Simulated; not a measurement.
Results of a calculation; reference values are marked as such.
Problem. These are the eigenvalues of the occupied orbitals of an atom or ion with whole-number occupations (eV). Code: a radial shooting solver on a logarithmic mesh with Libxc functionals. Model: Dirac Kohn-Sham, exchange-only PBE, spin-unpolarised, spherical densities, finite nucleus; Fermi nuclear charge, rms radius of each element as measured or else 0.836 A^(1/3) + 0.57 fm.

1s1/2: -106400.6
2s1/2: -23639.67
2p1/2: -23004.56
2p3/2: -20057.26
3s1/2: -9127.129
3p1/2: -8876.176
3p3/2: -8114.506
3d3/2: -7766.373

Which element is it, and in what charge state? The configuration may be excited. Open shells, if any, fill j = l - 1/2 first.

Solution. Z = 87, francium, charge +67: Fr67+ in [Ar] 3d2. The list shows which subshells hold electrons but not how many an open one holds; the 1s level, -3910.2 hartree, gives Z - s = 88.4 by -(Z - s)^2/2, which with screening and relativity narrows Z to a few neighbours, and the depths of the outer levels then fix element, charge and occupations together.

The calculation behind this took 0.07 s of wall time on one thread (processor not recorded).
